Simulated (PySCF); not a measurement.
Al (SMILES [Al+]), charge +1, singlet.

PySCF was given this input:
```python
from pyscf import gto, scf, dft

mol = gto.Mole()
mol.atom = '''
    Al    0.00000000    0.00000000    0.00000000
'''
mol.basis = 'def2-svp'
mol.charge = 1
mol.verbose = 4
mol.build()

mf = dft.RKS(mol)
mf.xc = 'revpbe'
mf.kernel()
```

**Question.** What does this run give for the total energy, number of basis functions, HOMO-LUMO gap, HOMO energy?

**Answer.** 
```yaml
total_energy: -242.0058 Eh
number_of_basis_functions: 18
HOMO-LUMO gap: 5.65 eV
HOMO energy: -14.72 eV
```
